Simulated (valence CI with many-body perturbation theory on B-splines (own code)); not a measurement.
## Level structure of Lr XCI

Calculated by relativistic CI+MBPT: three valence electrons over a frozen Dirac-Fock core [Ne], radial functions for each j: 9 s, 9 p, 8 d, 6 f, 3 g, 1 h, with the one-electron correlation potential Σ1, the two-electron term Σ2, the three-electron term Σ3, Breit, model QED; selected CI, second order for the rest, scaled by the run's own slope (own B-spline code, finite nucleus).

The last digits are not significant, and no measured levels were compared; by estimate large intervals hold to a few tenths of a per cent, small ones and those within an open d or f shell to about a per cent.

Levels 1 to 33 of 33, with energies above the lowest level, (3s^2 3p1/2) J=1/2. "Leading %" is the weight of the configuration and term that name the level; weights of strongly mixed levels are sums over their largest components and can fall short, so below about 35 % the name and the second component can differ from the true leading terms, or belong to a minority configuration. In the jj column 3d3/2^4 stands for four electrons in 3d with j = 3/2.

| No. | Configuration | Term | J | E (Ry) | Leading % | Second component | g | Leading jj |
| --- | --- | --- | --- | --- | --- | --- | --- | --- |
| 1 | 3s²3p | ²P° | 1/2 | 0.00 | 100 |  | 0.623 | 3s^2 3p1/2 (100 %) |
| 2 | 3s3p² | ⁴P | 1/2 | 21.69 | 47 | 33 % 3s3p² ²S | 1.997 | 3s 3p1/2^2 (100 %) |
| 3 | 3s²3p | ²P° | 3/2 | 139.66 | 99 |  | 1.305 | 3s^2 3p3/2 (99 %) |
| 4 | 3s3p² | ⁴P | 3/2 | 157.60 | 85 | 11 % 3s3p² ²D | 1.573 | 3s 3p1/2 3p3/2 (98 %) |
| 5 | 3s3p² | ²D | 5/2 | 159.74 | 65 | 35 % 3s3p² ⁴P | 1.305 | 3s 3p1/2 3p3/2 (99 %) |
| 6 | 3s²3d | ²D | 3/2 | 161.32 | 34 | 33 % 3s3p² ²D | 0.959 | 3s 3p1/2 3p3/2 (65 %) |
| 7 | 3s3p² | ²P | 1/2 | 163.16 | 68 | 32 % 3s3p² ⁴P | 1.296 | 3s 3p1/2 3p3/2 (100 %) |
| 8 | 3s²3d | ²D | 3/2 | 166.78 | 63 | 23 % 3s3p² ²D | 0.843 | 3s^2 3d3/2 (63 %) |
| 9 | 3s3p3d | ⁴F° | 3/2 | 180.95 | 66 | 17 % 3s3p3d ²D° | 0.588 | 3s 3p1/2 3d3/2 (93 %) |
| 10 | 3s3p3d | ²F° | 5/2 | 183.27 | 38 | 37 % 3s3p3d ⁴F° | 0.987 | 3s 3p1/2 3d3/2 (100 %) |
| 11 | 3p³ | ²P° | 3/2 | 183.48 | 31 | 18 % 3p³ ²D° | 1.160 | 3p1/2^2 3p3/2 (62 %) |
| 12 | 3s3p3d | ⁴D° | 1/2 | 186.60 | 52 | 42 % 3s3p3d ²P° | 0.413 | 3s 3p1/2 3d3/2 (100 %) |
| 13 | 3s3p3d | ⁴D° | 3/2 | 188.27 | 21 | 20 % 3s3p3d ²P° | 1.250 | 3s 3p1/2 3d3/2 (70 %) |
| 14 | 3s²3d | ²D | 5/2 | 192.48 | 99 |  | 1.174 | 3s^2 3d5/2 (99 %) |
| 15 | 3p²3d | ²D | 3/2 | 207.00 | 43 | 32 % 3p²3d ⁴F | 0.768 | 3p1/2^2 3d3/2 (99 %) |
| 16 | 3s3p3d | ⁴P° | 5/2 | 210.83 | 38 | 32 % 3s3p3d ⁴D° | 1.337 | 3s 3p1/2 3d5/2 (100 %) |
| 17 | 3s3p3d | ²F° | 7/2 | 212.64 | 41 | 36 % 3s3p3d ⁴F° | 1.211 | 3s 3p1/2 3d5/2 (100 %) |
| 18 | 3s3p3d | ²F° | 5/2 | 213.81 | 49 | 24 % 3s3p3d ²D° | 1.019 | 3s 3p1/2 3d5/2 (100 %) |
| 19 | 3s3p3d | ²P° | 3/2 | 214.11 | 39 | 30 % 3s3p3d ²D° | 1.113 | 3s 3p1/2 3d5/2 (98 %) |
| 20 | 3p²3d | ²D | 5/2 | 236.52 | 37 | 18 % 3p²3d ⁴D | 1.175 | 3p1/2^2 3d5/2 (99 %) |
| 21 | 3s3p² | ⁴P | 5/2 | 298.49 | 65 | 35 % 3s3p² ²D | 1.430 | 3s 3p3/2^2 (100 %) |
| 22 | 3s3p² | ²S | 1/2 | 302.79 | 67 | 21 % 3s3p² ⁴P | 1.942 | 3s 3p3/2^2 (100 %) |
| 23 | 3s3p² | ²P | 3/2 | 303.59 | 57 | 32 % 3s3p² ²D | 1.175 | 3s 3p3/2^2 (100 %) |
| 24 | 3p³ | ²D° | 5/2 | 320.71 | 42 | 23 % 3s3p3d ⁴D° | 1.191 | 3s 3p3/2 3d3/2 (57 %) |
| 25 | 3p³ | ⁴S° | 3/2 | 321.98 | 34 | 28 % 3p³ ²D° | 1.403 | 3p1/2 3p3/2^2 (62 %) |
| 26 | 3s3p3d | ⁴P° | 1/2 | 323.08 | 78 | 10 % 3s3p3d ⁴D° | 2.119 | 3s 3p3/2 3d3/2 (93 %) |
| 27 | 3s3p3d | ⁴D° | 3/2 | 323.35 | 32 | 17 % 3s3p3d ⁴P° | 1.229 | 3s 3p3/2 3d3/2 (71 %) |
| 28 | 3s3p3d | ²F° | 7/2 | 323.86 | 48 | 42 % 3s3p3d ⁴F° | 1.182 | 3s 3p3/2 3d3/2 (99 %) |
| 29 | 3p³ | ²P° | 1/2 | 324.12 | 63 | 19 % 3s3p3d ²P° | 0.623 | 3p1/2 3p3/2^2 (63 %) |
| 30 | 3p³ | ²D° | 5/2 | 324.50 | 35 | 23 % 3s3p3d ⁴F° | 1.109 | 3s 3p3/2 3d3/2 (64 %) |
| 31 | 3s3p3d | ²D° | 3/2 | 327.52 | 54 | 16 % 3s3p3d ⁴P° | 1.012 | 3s 3p3/2 3d3/2 (90 %) |
| 32 | 3s3p3d | ²F° | 5/2 | 328.72 | 48 | 21 % 3p³ ²D° | 1.000 | 3s 3p3/2 3d3/2 (78 %) |
| 33 | 3s3p3d | ²P° | 1/2 | 329.76 | 49 | 28 % 3p³ ²P° | 0.614 | 3s 3p3/2 3d3/2 (71 %) |

The ionisation energy to 3s² ¹S0 of the next ion comes out as 15576 eV (NIST: 15600 ± 300 eV (theoretical)). All 33 levels together are meant to be complete up to 340.62 Ry.

The calculation behind this took 13 s on one thread of Arm Neoverse V2. The host was shared with other jobs, which can slow a run.
